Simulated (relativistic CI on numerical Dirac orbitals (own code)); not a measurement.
## Np⁵⁺: O4,5 absorption edge

Computed with this model: Dirac-Coulomb-Breit CI, separate exchange-only KLI orbitals for each configuration, model QED, valence Slater integrals scaled by 0.8, multiplet model of core-to-valence dipole absorption; configurations [Rn] 5f2 → [Xe] 4f14 5d9 5f3 6s2 6p6; 300 K; Lorentzian 1 eV and Gaussian 0.3 eV FWHM. Energies are those of the free ion, without screening or charge transfer. The branching ratio is the share of the lower-energy edge in the whole absorption, uncertain by about 0.02 where the edges overlap. S is read from ⟨S²⟩ = S(S + 1).

free ion: ground-state S = 0.92, centroid 122.45 eV. Peaks (eV, height): 106.5 (8), 107.5 (9), 109.0 (7), 117.5 (77), 121.5 (13), 125.5 (100), 127.5 (97).

Strongest unbroadened transitions for free ion:

| Energy (eV) | Relative strength |
| --- | --- |
| 106.37 | 3.9 |
| 106.44 | 1.0 |
| 107.44 | 3.1 |
| 107.50 | 2.1 |
| 108.38 | 1.9 |
| 109.18 | 3.0 |
| 115.41 | 1.8 |
| 116.23 | 1.5 |
| 117.18 | 34.5 |
| 117.60 | 56.9 |
| 117.95 | 9.8 |
| 121.28 | 1.8 |
| 121.63 | 8.1 |
| 125.31 | 84.5 |
| 125.93 | 52.5 |
| 126.82 | 2.2 |
| 126.95 | 1.9 |
| 127.55 | 100.0 |
